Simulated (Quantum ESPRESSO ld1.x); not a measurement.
The numbers below are computed, except where a source is named.
One sound ld1.x (Quantum ESPRESSO 7.5) input for neutral berkelium gives E = -32061.935 hartree in 37 iterations:

```
 &input
    zed=97.0,
    iswitch=1,
    rel=1,
    lsd=1,
    dft='PZ',
    config='[Rn] 5f9 7s2',
    verbosity='high',
    prefix='ld1',
    max_out_wfc=37,
    file_charge='ld1.rho',
 /
```

Changed or added lines, one case at a time, and what came of them:

- noscf=.true.: refused. The program stops in ld1_readin with "hydrogenic levels available only with lsd=0": noscf gives hydrogenic levels and needs lsd = 0.
- beta=0.01: not converged. So little new potential is mixed in that the limit of 200 iterations comes first; the energy is off by -0.02175 hartree.
- config='[Rn] 5f9 7s2 3f1': refused. The program stops in el_config with "main/angular quantum number mismatch": l must be smaller than n.
- dft='TPSS': refused. The program stops in ld1_setup with "meta-GGA not implemented for LSDA": ld1.x has meta-GGAs only without spin and for rel = 0 or 1.
- rmax=1000.0: harmless. The energy moves by less than 1e-5 hartree against the default mesh (-32061.935 hartree).
- atom='Jo' (without zed): crashed. The symbol names no element; the program warns, takes a nuclear charge of zero and dies without a result.
- config='[Rn] 5f9 7s2 7s2': refused. The program stops in occ_spin with "wrong occupations": a shell may stand twice only as spin up and down (lsd = 1) or as its two j (rel = 2, l > 0), within their capacities.
